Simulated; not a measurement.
Np LXXXVI, 8 electrons, occupied as [He] 2s2 2p4 (the NIST ground configuration). Method: scalar-relativistic Kohn-Sham, PBE, spin-polarised, spherical densities, finite nucleus; open shells are filled with parallel spins first (spin-orbit coupling, left out, can overturn this in heavy ions); Fermi nuclear charge, rms radius 5.7436 fm; computed with a radial shooting solver on a logarithmic mesh with Libxc functionals.

Unscreened Slater integrals over Kohn-Sham orbitals (eV). They are taken over the spin-up orbitals.

\begin{tabular}{lr}
integral & value \\ \hline
F0(2p,2p) & 484.27 \\
F2(2p,2p) & 227.99 \\
F0(2p,2s) & 460.47 \\
G1(2p,2s) & 267.52 \\
F0(2p,1s) & 662.79 \\
G1(2p,1s) & 126.48 \\
F0(2s,2s) & 446.66 \\
F0(2s,1s) & 639.98 \\
G0(2s,1s) & 70.264 \\
F0(1s,1s) & 1949.8 \\
\end{tabular}

Derived for the open shells (J is the average intra-shell exchange parameter used in DFT+U). 2p: J = F2/5 = 45.60 eV.

Run time: the calculation behind this needed 0.11 s of wall time on one thread (processor not recorded).
